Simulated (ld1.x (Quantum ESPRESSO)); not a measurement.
Building the TM potential for zinc (PW91, scalar-relativistic).

Input for ld1.x (Quantum ESPRESSO) 7.5:

```
&input
   title='Zn', zed=30., rel=1, dft='PW91', iswitch=3,
   config='[Ar] 3d9 4s0 4p0',
   nld=3, rlderiv=0.85, eminld=-15.0, emaxld=5.0, deld=0.04
 /
 &inputp
   pseudotype=2, tm=.true., lloc=-1, rcloc=0.70,
   nlcc=.false.,
   file_pseudopw='Zn.UPF', file_wfcaegen='ae.wfc', file_wfcncgen='nc.wfc', file_beta='beta', file_chi='chi'
 /
3
3S  1  0   2.00   0.00  0.70  0.70  0.0
3P  2  1   6.00   0.00  0.60  0.60  0.0
3D  3  2   9.00   0.00  0.75  0.75  0.0
 &test
   configts(1)='3s2 3p6 3d9 4s0 4p0'
 /
```

Command:

```bash
ld1.x < Zn.in > Zn.out
```

Resulting log (shortened: banner, matrices, multipoles, cross overlaps and the repeated all-electron block are left out):

```
Program LD1 v.7.5
     --------------------------- All-electron run ----------------------------

     Zn
     scalar relativistic calculation

     atomic number is 30.00
     dft =PW91   lsd =0 sic =0 latt =0  beta=0.20 tr2=1.0E-14
     Exchange-correlation= PW91
                           (   1   4   2   2   0   0   0)
     mesh =1201 r(mesh) =  99.36527 a.u. xmin = -7.00 dx = 0.01250
     1 Ry =  13.60569312 eV, c = 137.03599908

     n l     nl                  e(Ry)          e(Ha)          e(eV)
     1 0     1S 1( 2.00)      -703.4027      -351.7014     -9570.2817
     2 0     2S 1( 2.00)       -88.2869       -44.1435     -1201.2051
     2 1     2P 1( 6.00)       -76.9597       -38.4799     -1047.0904
     3 0     3S 1( 2.00)       -12.5774        -6.2887      -171.1244
     3 1     3P 1( 6.00)        -9.1995        -4.5997      -125.1650
     3 2     3D 1( 9.00)        -3.7369        -1.8684       -50.8428
     4 0     4S 1( 0.00)        -2.6257        -1.3128       -35.7245
     4 1     4P 1( 0.00)        -1.9740        -0.9870       -26.8583

     final scf error:  5.1E-15 reached in  33 iterations

     Etot =   -3587.819193 Ry,   -1793.909597 Ha,  -48814.766922 eV

     Ekin =    3645.072821 Ry,    1822.536411 Ha,   49593.742216 eV
     Encl =   -8562.283383 Ry,   -4281.141692 Ha, -116495.800147 eV
     Eh   =    1471.023442 Ry,     735.511721 Ha,   20014.293534 eV
     Exc  =    -141.632073 Ry,     -70.816037 Ha,   -1927.002526 eV

     normalization and overlap integrals

     s(1S/1S) =  1.000000  <r> =   0.0503  <r2> =    0.0034  r(max) =   0.0329
     s(2S/2S) =  1.000000  <r> =   0.2262  <r2> =    0.0604  r(max) =   0.1894
     s(2P/2P) =  1.000000  <r> =   0.1982  <r2> =    0.0482  r(max) =   0.1513
     s(3S/3S) =  1.000000  <r> =   0.6776  <r2> =    0.5299  r(max) =   0.5908
     s(3P/3P) =  1.000000  <r> =   0.7063  <r2> =    0.5876  r(max) =   0.5908
     s(3D/3D) =  1.000000  <r> =   0.8200  <r2> =    0.8593  r(max) =   0.5620
     s(4S/4S) =  1.000000  <r> =   2.0152  <r2> =    4.5850  r(max) =   1.7750
     s(4P/4P) =  1.000000  <r> =   2.3289  <r2> =    6.1342  r(max) =   2.0623

     ------------------------ End of All-electron run ------------------------

     --------------------- Generating NC pseudopotential ---------------------

      Generating local potential from pseudized AE potential:
      Matching radius rcloc =   0.7000

      Local pseudo, rcloc= 0.704 Estimated cut-off energy=    48.53 Ry

      Wfc   3S  rcut= 0.704  Using Troullier-Martins method

      Wfc   3P  rcut= 0.606  Using Troullier-Martins method

      Wfc   3D  rcut= 0.759  Using Troullier-Martins method

     ------------------- End of pseudopotential generation -------------------

     Computing logarithmic derivative in   0.85434
     Message from routine run_pseudo:
     Warning: convergence not achieved
     Computing logarithmic derivative in   0.85434
     Computing the partial wave expansion
     R is outside the sphere for l=    0 j= 0.00
     R is outside the sphere for l=    1 j= 0.00
     R is outside the sphere for l=    2 j= 0.00

     ---------------------- Testing the pseudopotential ----------------------

     Zn
     scalar relativistic calculation

     atomic number is 30.00   valence charge is 20.00
     dft =PW91   lsd =0 sic =0 latt =0  beta=0.20 tr2=1.0E-14
     mesh =1201 r(mesh) =  99.36527 xmin = -7.00 dx = 0.01250

     n l     nl             e AE (Ry)        e PS (Ry)    De AE-PS (Ry)
     1 0     3S   1( 2.00)      -12.57741      -12.57777        0.00036
     2 1     3P   1( 6.00)       -9.19946       -9.19970        0.00024
     3 2     3D   1( 9.00)       -3.73688       -3.73683       -0.00004
     2 0     4S   1( 0.00)       -2.62570       -2.65094        0.02524  !
     3 1     4P   1( 0.00)       -1.97405       -1.97746        0.00341

     eps = 8.0E-12  iter =201

     Etot =   -3587.819193 Ry,   -1793.909597 Ha,  -48814.766922 eV
     Etotps =  -447.330909 Ry,    -223.665455 Ha,   -6086.247076 eV

     Ekin =     281.648909 Ry,     140.824454 Ha,    3832.028622 eV
     Encl =   -1031.616680 Ry,    -515.808340 Ha,  -14035.859975 eV
     Ehrt =     345.334877 Ry,     172.667439 Ha,    4698.520365 eV
     Ecxc =     -39.555313 Ry,     -19.777657 Ha,    -538.177454 eV
     Epseu=      -3.142702 Ry,      -1.571351 Ha,     -42.758634 eV

     ---------------------- End of pseudopotential test ----------------------
```

Generation and configuration tests took about 4.4 s on one core of a shared server CPU.
